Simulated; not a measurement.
Spin states of TiCl2(OH) ([OH][Ti]([Cl])[Cl]). Each multiplicity (2, 4) was relaxed separately from this start (or a copy with other small noise):

```xyz
5

Ti    -0.2651     0.1595    -0.2259
Cl    -2.1678    -0.8893    -0.3198
Cl    -0.4613     1.9411    -1.1570
O      1.0430    -0.4224     0.6188
H      1.8512    -0.7890     1.0839
```

Charge 0. Energies are electronic, without zero-point terms. Only these multiplicities were tried. The multiplicity alone is fixed; the spatial state is the one that the search reached.

Problem. Give the order of the spin states from r2SCAN/def2-TZVP (unrestricted).

Solution. Doublet < quartet. The doublet lies lowest; the quartet follows 83.0 kcal/mol above it.

| state | ΔE (kcal/mol) | <S²> | point group | bonding | Hessian |
|---|---|---|---|---|---|
| doublet | 0.0 | 0.76 | C2v | same bonds, trigonal planar | minimum |
| quartet | 83.0 | 3.76 | C2v | same bonds, planar with angles of 66°, 147° and 147°, with a short Cl···Cl contact of 2.66 Å | minimum |

- doublet: distances Ti1–Cl2 2.213 Å, Ti1–Cl3 2.213 Å, Ti1–O4 1.764 Å; angles at Ti1 120, 120, 121°.
- quartet: distances Ti1–Cl2 2.428 Å, Ti1–Cl3 2.428 Å, Ti1–O4 1.800 Å; angles at Ti1 66, 147, 147°.
